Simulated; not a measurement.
**Nudged elastic band run: CH8BNO**

Input:

```yaml
crystal:
  periodic: [false, false, false]
  atoms:
    - { symbol: B, position_ang: [0.136971, -0.36431, 0.403609] }
    - { symbol: C, position_ang: [-0.149962, 0.374369, 1.808921] }
    - { symbol: H, position_ang: [-1.178216, 0.228923, 2.195166] }
    - { symbol: H, position_ang: [0.553279, 0.062154, 2.607472] }
    - { symbol: H, position_ang: [-0.01528, 1.464593, 1.689348] }
    - { symbol: O, position_ang: [1.536761, -0.385878, 0.044367] }
    - { symbol: H, position_ang: [1.61477, -0.384128, -0.925884] }
    - { symbol: H, position_ang: [-0.656257, -0.115442, -0.507345] }
    - { symbol: "N", position_ang: [-0.238264, -2.033752, 0.728029] }
    - { symbol: H, position_ang: [-1.212735, -2.175316, 1.024454] }
    - { symbol: H, position_ang: [-0.06218, -2.621119, -0.096494] }
    - { symbol: H, position_ang: [0.379413, -2.367394, 1.480658] }
basis:
  gaussian: { orbitals: "6-31G*" }
hamiltonian:
  xc: pbe
neb:
  order_check: false
  images: 5
  f_tol: 0.03
  max_iterations: 60
  final_atoms:
    - { symbol: B, position_ang: [-0.03076032, -1.06424452, -0.94235086] }
    - { symbol: C, position_ang: [0.04163061, 0.31309157, 2.72377435] }
    - { symbol: H, position_ang: [-0.45340252, 0.85317908, 3.54580796] }
    - { symbol: H, position_ang: [1.03133771, -0.03004762, 3.06601765] }
    - { symbol: H, position_ang: [0.15299307, 0.98539762, 1.85940744] }
    - { symbol: O, position_ang: [0.87443667, -0.07191218, -0.61687131] }
    - { symbol: H, position_ang: [1.32369336, -0.25194357, 0.23240456] }
    - { symbol: H, position_ang: [-0.64554729, -0.9153148, -1.96941828] }
    - { symbol: "N", position_ang: [-0.27062941, -2.21798041, -0.15418126] }
    - { symbol: H, position_ang: [-0.94359511, -2.9238691, -0.43935452] }
    - { symbol: H, position_ang: [0.20464868, -2.44343099, 0.71809676] }
    - { symbol: H, position_ang: [-0.57650545, -0.55022508, 2.4289685] }
  initial_path:
    images:
      - { positions_ang: [[0.136971, -0.36431, 0.403609], [-0.149962, 0.374369, 1.808921], [-1.178216, 0.228923, 2.195166], [0.553279, 0.062154, 2.607472], [-0.01528, 1.464593, 1.689348], [1.536761, -0.385878, 0.044367], [1.61477, -0.384128, -0.925884], [-0.656257, -0.115442, -0.507345], [-0.238264, -2.033752, 0.728029], [-1.212735, -2.175316, 1.024454], [-0.06218, -2.621119, -0.096494], [0.379413, -2.367394, 1.480658]] }
      - { positions_ang: [[0.11994725, -0.26428441, 0.25275467], [-0.12952078, 0.27495949, 1.8353272], [-1.15906401, 0.08563746, 2.19284044], [0.58044418, -0.1618994, 2.53031877], [0.03000791, 1.34952009, 1.86101886], [1.47954905, -0.29747311, -0.18352194], [1.63217918, -0.61696151, -0.85003012], [-0.73321925, -0.11105205, -0.58250867], [-0.23269644, -1.94123785, 0.6963994], [-1.00345783, -2.29184198, 0.68302403], [-0.05297171, -2.3997231, 0.48800546], [0.17710246, -1.94294363, 1.52867291]] }
      - { positions_ang: [[0.1029235, -0.16425882, 0.10190033], [-0.10907957, 0.17554998, 1.86173341], [-1.13991202, -0.05764809, 2.19051488], [0.60760936, -0.3859528, 2.45316553], [0.07529582, 1.23444718, 2.03268972], [1.42233711, -0.20906821, -0.41141089], [1.64958835, -0.84979502, -0.77417623], [-0.81018151, -0.10666209, -0.65767235], [-0.22712887, -1.8487237, 0.6647698], [-0.79418066, -2.40836797, 0.34159406], [-0.04376343, -2.17832721, 1.07250492], [-0.02520808, -1.51849326, 1.57668781]] }
      - { positions_ang: [[0.08589975, -0.06423323, -0.048954], [-0.08863835, 0.07614048, 1.88813961], [-1.12076003, -0.20093363, 2.18818932], [0.63477454, -0.6100062, 2.3760123], [0.12058373, 1.11937427, 2.20436059], [1.36512516, -0.12066332, -0.63929983], [1.66699753, -1.08262853, -0.69832235], [-0.88714376, -0.10227214, -0.73283602], [-0.22156131, -1.75620955, 0.6331402], [-0.58490349, -2.52489395, 0.00016409], [-0.03455514, -1.95693131, 1.65700437], [-0.22751862, -1.09404288, 1.62470272]] }
      - { positions_ang: [[0.04701306, -0.39757033, -0.34675295], [-0.04521536, 0.15512417, 2.16668453], [-0.89830753, 0.15043727, 2.64072886], [0.76696226, -0.41668668, 2.60601408], [0.13138684, 1.07471539, 2.08937621], [1.20156233, -0.10441294, -0.63182366], [1.55256281, -0.80573354, -0.38808005], [-0.8066116, -0.37328636, -1.14503011], [-0.23791734, -1.91013317, 0.37069971], [-0.70446736, -2.65788567, -0.14634211], [0.04517946, -2.11909787, 1.34403517], [-0.34384757, -0.91277028, 1.89279132]] }
      - { positions_ang: [[0.00812637, -0.73090742, -0.64455191], [-0.00179238, 0.23410787, 2.44522944], [-0.67585502, 0.50180818, 3.09326841], [0.89914999, -0.22336715, 2.83601587], [0.14218995, 1.03005651, 1.97439182], [1.0379995, -0.08816256, -0.62434748], [1.43812808, -0.52883856, -0.07783774], [-0.72607944, -0.64430058, -1.5572242], [-0.25427338, -2.06405679, 0.10825922], [-0.82403124, -2.79087739, -0.29284832], [0.12491407, -2.28126443, 1.03106597], [-0.46017651, -0.73149768, 2.16087991]] }
      - { positions_ang: [[-0.03076032, -1.06424452, -0.94235086], [0.04163061, 0.31309157, 2.72377435], [-0.45340252, 0.85317908, 3.54580796], [1.03133771, -0.03004762, 3.06601765], [0.15299307, 0.98539762, 1.85940744], [0.87443667, -0.07191218, -0.61687131], [1.32369336, -0.25194357, 0.23240456], [-0.64554729, -0.9153148, -1.96941828], [-0.27062941, -2.21798041, -0.15418126], [-0.94359511, -2.9238691, -0.43935452], [0.20464868, -2.44343099, 0.71809676], [-0.57650545, -0.55022508, 2.4289685]] }
```

Run as:

```bash
$ dft run input.yaml --threads 1 --pin off --max-ram 2048MiB --backend cpu --events-out ev --progress --plain --runs-dir out
```

Output, in part (warnings, iteration lines, the closing report on the highest movable image, with atoms numbered from 0):

```
NEB end point (image 0): max|allowed force component| = 2.103e-2 eV/Å (the criterion of neb.relax_end_points is 1.000e-2)
NEB end point (image 6): max|allowed force component| = 2.889e-2 eV/Å (the criterion of neb.relax_end_points is 1.000e-2)
NEB iter   1: max|band force component| = 1.211e2 eV/Å  barrier→ = 23.7820 eV  barrier← = 24.5710 eV  Δτ_max = 0.2000 Å  (186 SCF iters)
NEB iter   2: max|band force component| = 3.961e1 eV/Å  barrier→ = 13.0706 eV  barrier← = 13.8596 eV  Δτ_max = 0.2000 Å  (171 SCF iters)
NEB iter   3: max|band force component| = 2.149e1 eV/Å  barrier→ = 7.5672 eV  barrier← = 8.3562 eV  Δτ_max = 0.2000 Å  (165 SCF iters)
NEB iter   4: max|band force component| = 8.634e0 eV/Å  barrier→ = 3.7113 eV  barrier← = 4.5003 eV  Δτ_max = 0.1999 Å  (165 SCF iters)
NEB iter   5: max|band force component| = 4.587e0 eV/Å  barrier→ = 1.9986 eV  barrier← = 2.7876 eV  Δτ_max = 0.1987 Å  (142 SCF iters)
NEB iter   6: max|band force component| = 2.152e0 eV/Å  barrier→ = 1.8369 eV  barrier← = 2.6258 eV  Δτ_max = 0.1970 Å  (146 SCF iters)
NEB iter   7: max|band force component| = 2.086e0 eV/Å  barrier→ = 1.7932 eV  barrier← = 2.5822 eV  Δτ_max = 0.1031 Å  (138 SCF iters)
NEB iter   8: max|band force component| = 1.081e0 eV/Å  barrier→ = 1.6903 eV  barrier← = 2.4792 eV  Δτ_max = 0.1004 Å  (137 SCF iters)
NEB iter   9: max|band force component| = 1.035e0 eV/Å  barrier→ = 1.5269 eV  barrier← = 2.3158 eV  Δτ_max = 0.1000 Å  (138 SCF iters)
NEB iter  10: max|band force component| = 1.101e0 eV/Å  barrier→ = 1.4265 eV  barrier← = 2.2155 eV  Δτ_max = 0.0998 Å  (139 SCF iters)
NEB iter  11: max|band force component| = 6.734e-1 eV/Å  barrier→ = 1.4269 eV  barrier← = 2.2159 eV  Δτ_max = 0.1653 Å  (137 SCF iters)
NEB iter  12: max|band force component| = 1.143e0 eV/Å  barrier→ = 1.1867 eV  barrier← = 1.9756 eV  Δτ_max = 0.0833 Å  (141 SCF iters)
NEB iter  13: max|band force component| = 7.258e-1 eV/Å  barrier→ = 1.0462 eV  barrier← = 1.8352 eV  Δτ_max = 0.1609 Å  (137 SCF iters)
NEB iter  14: max|band force component| = 1.091e0 eV/Å  barrier→ = 0.9541 eV  barrier← = 1.7430 eV  Δτ_max = 0.0833 Å  (143 SCF iters)
NEB iter  15: max|band force component| = 8.986e-1 eV/Å  barrier→ = 0.8893 eV  barrier← = 1.6783 eV  CI = image 3  Δτ_max = 0.1660 Å  (140 SCF iters)
NEB iter  16: max|band force component| = 1.174e0 eV/Å  barrier→ = 1.2261 eV  barrier← = 2.0150 eV  CI = image 3  Δτ_max = 0.0838 Å  (150 SCF iters)
NEB iter  17: max|band force component| = 1.255e0 eV/Å  barrier→ = 1.3467 eV  barrier← = 2.1356 eV  CI = image 3  Δτ_max = 0.1661 Å  (138 SCF iters)
NEB iter  18: max|band force component| = 1.228e0 eV/Å  barrier→ = 1.4784 eV  barrier← = 2.2673 eV  CI = image 3  Δτ_max = 0.1997 Å  (141 SCF iters)
NEB iter  19: max|band force component| = 9.209e-1 eV/Å  barrier→ = 1.5881 eV  barrier← = 2.3770 eV  CI = image 3  Δτ_max = 0.1984 Å  (143 SCF iters)
NEB iter  20: max|band force component| = 6.997e-1 eV/Å  barrier→ = 1.6360 eV  barrier← = 2.4250 eV  CI = image 3  Δτ_max = 0.1990 Å  (144 SCF iters)
NEB iter  21: max|band force component| = 1.093e0 eV/Å  barrier→ = 1.6454 eV  barrier← = 2.4344 eV  CI = image 3  Δτ_max = 0.1002 Å  (139 SCF iters)
NEB iter  22: max|band force component| = 9.436e-1 eV/Å  barrier→ = 1.6151 eV  barrier← = 2.4041 eV  CI = image 3  Δτ_max = 0.1002 Å  (137 SCF iters)
NEB iter  23: max|band force component| = 4.249e-1 eV/Å  barrier→ = 1.5982 eV  barrier← = 2.3872 eV  CI = image 3  Δτ_max = 0.1975 Å  (134 SCF iters)
NEB iter  24: max|band force component| = 3.424e-1 eV/Å  barrier→ = 1.5915 eV  barrier← = 2.3805 eV  CI = image 3  Δτ_max = 0.1992 Å  (137 SCF iters)
NEB iter  25: max|band force component| = 2.598e-1 eV/Å  barrier→ = 1.5901 eV  barrier← = 2.3791 eV  CI = image 3  Δτ_max = 0.1657 Å  (140 SCF iters)
NEB iter  26: max|band force component| = 1.509e-1 eV/Å  barrier→ = 1.5898 eV  barrier← = 2.3788 eV  CI = image 3  Δτ_max = 0.0574 Å  (138 SCF iters)
NEB iter  27: max|band force component| = 9.377e-2 eV/Å  barrier→ = 1.5896 eV  barrier← = 2.3786 eV  CI = image 3  Δτ_max = 0.0281 Å  (141 SCF iters)
NEB iter  28: max|band force component| = 4.869e-2 eV/Å  barrier→ = 1.5895 eV  barrier← = 2.3784 eV  CI = image 3  Δτ_max = 0.0211 Å  (142 SCF iters)
NEB iter  29: max|band force component| = 4.127e-2 eV/Å  barrier→ = 1.5894 eV  barrier← = 2.3784 eV  CI = image 3  Δτ_max = 0.0165 Å  (137 SCF iters)
NEB iter  30: max|band force component| = 3.307e-2 eV/Å  barrier→ = 1.5894 eV  barrier← = 2.3783 eV  CI = image 3  Δτ_max = 0.0202 Å  (135 SCF iters)
NEB iter  31: max|band force component| = 2.008e-2 eV/Å  barrier→ = 1.5893 eV  barrier← = 2.3783 eV  CI = image 3  Δτ_max = 0.0000 Å  (264 SCF iters)
Total energy: -5373.48639144 eV, -197.4719826056 hartree
Atom 0 at     0.097715    -0.618521     0.189683 Å, force     0.003299    -0.004225     0.001501 eV/Å
Atom 1 at    -0.042815     0.079049     1.966831 Å, force     0.003727    -0.000109    -0.002070 eV/Å
Atom 2 at    -1.005252     0.257754     2.484758 Å, force    -0.001187     0.000437     0.001170 eV/Å
Atom 3 at     0.717634    -0.246778     2.700072 Å, force    -0.000403    -0.000461    -0.000270 eV/Å
Atom 4 at     0.272817     1.069094     1.598120 Å, force    -0.000597     0.000135     0.000216 eV/Å
Atom 5 at     1.462321    -0.668779    -0.174078 Å, force    -0.003028     0.005472    -0.001115 eV/Å
Atom 6 at     1.753640     0.200985    -0.502314 Å, force     0.001659    -0.002094    -0.000117 eV/Å
Atom 7 at    -0.710114     0.054989    -0.422107 Å, force    -0.000969    -0.000439     0.000247 eV/Å
Atom 8 at    -0.438333    -2.068785     0.526243 Å, force    -0.000305     0.001601    -0.004515 eV/Å
Atom 9 at    -1.261005    -2.404233     0.022975 Å, force    -0.000043     0.000328    -0.000499 eV/Å
Atom 10 at     0.298643    -2.777065     0.572644 Å, force     0.000207     0.000039     0.003217 eV/Å
Atom 11 at    -0.436952    -1.195009     1.489476 Å, force    -0.002360    -0.000685     0.002232 eV/Å
Dipole moment:    -0.115518    -0.145106    -0.007079 e Å
```

The run converged. Neighbouring images differ by up to 2.3 eV, so the band resolves the path poorly. A vibrational analysis at the climbing image gives one clearly imaginary mode, 1354i cm⁻¹: a first-order saddle point. The orbitals stay closed-shell, which can raise the energy where a bond breaks towards radicals; this wasn't checked here.

Final band (atoms are numbered from 1 in the order of the input):

```
image  path coordinate (Å)  energy (eV)  B1–C2 (Å)  N9–H12 (Å)  C2–H12 (Å)
    0                 0.00         0.00       1.61        1.03        2.81
    1                 1.36         0.04       1.61        1.03        2.64
    2                 2.72         0.09       1.62        1.03        2.55
    3                 4.08         1.59       1.91        1.30        1.42
    4                 5.66        -0.75       3.12        2.48        1.10
    5                 7.25        -0.77       3.59        2.86        1.10
    6                 8.84        -0.79       3.92        3.09        1.10
```

Run time: 6.3 min on 1 thread of Intel(R) Xeon(R) Platinum 8259CL CPU @ 2.50GHz (Skylake/Cascade Lake), with other jobs on the host, peak memory 0.14 GiB.
